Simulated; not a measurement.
Values are calculated unless marked as measured or tabulated.
Species: Cf+. Configuration: [Rn] 5f10 7p1 (not the ground configuration). Code: a radial shooting solver on a logarithmic mesh with Libxc functionals. Model: non-relativistic Kohn-Sham, PBE, spin-polarised, spherical densities, point nucleus; open shells are filled with parallel spins first (spin-orbit coupling, left out, can overturn this in heavy ions); relativity is left out, which matters for an element this heavy.

Normalised radial functions P(r) = r R(r), r in bohr:

| r | 6p up | 6p down |
|---|---|---|
| 0.0005125 | 0.0002 | 0.0002 |
| 0.0006062 | 0.0003 | 0.0003 |
| 0.0007114 | 0.0005 | 0.0004 |
| 0.0008415 | 0.0006 | 0.0006 |
| 0.0009876 | 0.0009 | 0.0008 |
| 0.001168 | 0.0012 | 0.0012 |
| 0.001371 | 0.0016 | 0.0016 |
| 0.001622 | 0.0022 | 0.0022 |
| 0.001903 | 0.0030 | 0.0030 |
| 0.002251 | 0.0042 | 0.0041 |
| 0.002642 | 0.0057 | 0.0055 |
| 0.003125 | 0.0077 | 0.0076 |
| 0.003667 | 0.0104 | 0.0101 |
| 0.004338 | 0.0140 | 0.0137 |
| 0.005132 | 0.0188 | 0.0184 |
| 0.006022 | 0.0248 | 0.0243 |
| 0.007124 | 0.0328 | 0.0321 |
| 0.00836 | 0.0424 | 0.0415 |
| 0.00989 | 0.0549 | 0.0537 |
| 0.01161 | 0.0691 | 0.0676 |
| 0.01373 | 0.0865 | 0.0846 |
| 0.01611 | 0.1048 | 0.1025 |
| 0.01906 | 0.1248 | 0.1220 |
| 0.02236 | 0.1425 | 0.1393 |
| 0.02646 | 0.1566 | 0.1531 |
| 0.03105 | 0.1617 | 0.1581 |
| 0.03673 | 0.1533 | 0.1500 |
| 0.04344 | 0.1258 | 0.1230 |
| 0.05098 | 0.0786 | 0.0768 |
| 0.06031 | 0.0078 | 0.0076 |
| 0.07077 | -0.0729 | -0.0713 |
| 0.08372 | -0.1560 | -0.1525 |
| 0.09825 | -0.2117 | -0.2071 |
| 0.1162 | -0.2202 | -0.2153 |
| 0.1364 | -0.1634 | -0.1598 |
| 0.1613 | -0.0373 | -0.0364 |
| 0.1893 | 0.1178 | 0.1153 |
| 0.224 | 0.2602 | 0.2545 |
| 0.2649 | 0.3136 | 0.3067 |
| 0.3109 | 0.2394 | 0.2340 |
| 0.3678 | 0.0379 | 0.0369 |
| 0.4316 | -0.2067 | -0.2024 |
| 0.5105 | -0.4100 | -0.4011 |
| 0.5991 | -0.4577 | -0.4474 |
| 0.7087 | -0.3100 | -0.3031 |
| 0.8317 | -0.0161 | -0.0162 |
| 0.9839 | 0.3542 | 0.3455 |
| 1.155 | 0.6605 | 0.6466 |
| 1.366 | 0.8536 | 0.8406 |
| 1.603 | 0.8891 | 0.8830 |
| 1.896 | 0.7927 | 0.7958 |
| 2.243 | 0.6141 | 0.6238 |
| 2.632 | 0.4252 | 0.4368 |
| 3.113 | 0.2530 | 0.2635 |
| 3.654 | 0.1342 | 0.1425 |
| 4.322 | 0.0599 | 0.0644 |
| 5.072 | 0.0236 | 0.0253 |
| 6 | 0.0071 | 0.0075 |
| 7.041 | 0.0018 | 0.0018 |
| 8.329 | 0.0003 | 0.0003 |
| 9.774 | 0.0000 | 0.0000 |
| 11.56 | 0.0000 | 0.0000 |
| 13.57 | 0.0000 | 0.0000 |
| 16.05 | 0.0000 | 0.0000 |

6p up: eigenvalue -29.721 eV, 4 radial nodes at r = 0.0613, 0.168, 0.377, 0.838 bohr, <r> = 1.75 bohr, 90 % of the charge inside 2.54 bohr. 6p down: eigenvalue -28.490 eV, 4 radial nodes at r = 0.0613, 0.168, 0.377, 0.838 bohr, <r> = 1.78 bohr, 90 % of the charge inside 2.58 bohr.

The calculation behind this took 0.62 s (wall time) on one thread (processor not recorded).
